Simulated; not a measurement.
Reactions of CH$_{5}$FO$_{3}$Si, SMILES `O[SiH2]OC(O)F`.

Calculated with an electronic-structure code (gas phase, PBE0-D4/def2-TZVP geometries, no zero-point term in ΔE). CCSD(T)/CBS is the MP2 limit (def2-TZVPP, def2-QZVPP) plus CCSD(T) − MP2 in def2-TZVPP, frozen cores. This one scheme is used for every species, atoms too. DFT in def2-TZVPP. B3LYP here is the variant with VWN-RPA as its local correlation; programs differ in this. Open shells (•) are unrestricted, without spin–orbit coupling. Spin–orbit coupling would lower the free atoms: a little for C, F, O, Si. For Ge, Se outer-core shells are correlated without core-valence functions, so the limit isn't a true one: a few kJ/mol of doubt a bond, and 10 to 20 or more in all where bonds break to atoms. Scalar relativity is left out up to krypton. Each species was taken in one conformer, which may not be the lowest.

```csv
reaction,HF/CBS(def2) (kJ/mol),B3LYP-D4 (kJ/mol),B2PLYP (kJ/mol),MP2/CBS(def2) (kJ/mol),CCSD(T)/CBS(def2) (kJ/mol)
`O[SiH2]OC(O)F` → C• + F• + 5 H• + 3 O• + Si•,2960,4227,4200,4397,4270
`O[SiH2]OC(O)F` + `C[SeH]` → `C[Se]C(O)F` + `O[SiH2]O`,45,23,23,11,19
`O[SiH2]OC(O)F` + `OC=S` → `O[SiH2]OC=S` + `OC(O)F`,7,12,10,10,11
`O[SiH2]OC(O)F` + H₂ → `O[SiH2]OCF` + H₂O,-45,-34,-37,-41,-40
`O[SiH2]OC(O)F` + `O[SiH](Cl)Cl` → `O[SiH2]O[SiH](Cl)Cl` + `OC(O)F`,-21,-16,-13,-16,-16
`O[SiH2]OC(O)F` + `S[SiH2][GeH3]` → `O[SiH2][SiH2]S` + `OC(F)[O][GeH3]`,109,101,104,108,105
`O[SiH2]OC(O)F` + CH₃NH₂ → `CNC(O)F` + `O[SiH2]O`,0,-5,-7,-13,-10
`O[SiH2]OC(O)F` + `O[Si](O)(O)O` → `O[SiH2]O[Si](O)(O)O` + `OC(O)F`,-22,-20,-17,-19,-20
`O[SiH2]OC(O)F` + `O[SiH]1C=C1` → `O[SiH2]O[SiH]1C=C1` + `OC(O)F`,-18,-10,-9,-9,-10
`O[SiH2]OC(O)F` + H–F → `OC(F)O[SiH2]F` + H₂O,-49,-40,-41,-37,-39
```

Largest T1 diagnostic: 0.018, for `OC=S`.

Wall-clock times of runs on species here (2 to 13 atoms): PBE0-D4/def2-TZVPP single point (23 runs), 0.05 to 8.5 s each on 2 to 4 threads, plus one NVIDIA H100 GPU for 2 of the runs; CCSD(T)/def2-TZVPP single point (23 runs), 0.1 s to 6.3 min each on 2 to 4 threads, plus one NVIDIA H100 GPU for 4 of the runs. They ran on various AMD EPYC, Arm Neoverse and Intel Xeon processors (where recorded). Some hosts and some GPUs were shared with other jobs. The program was a development build.
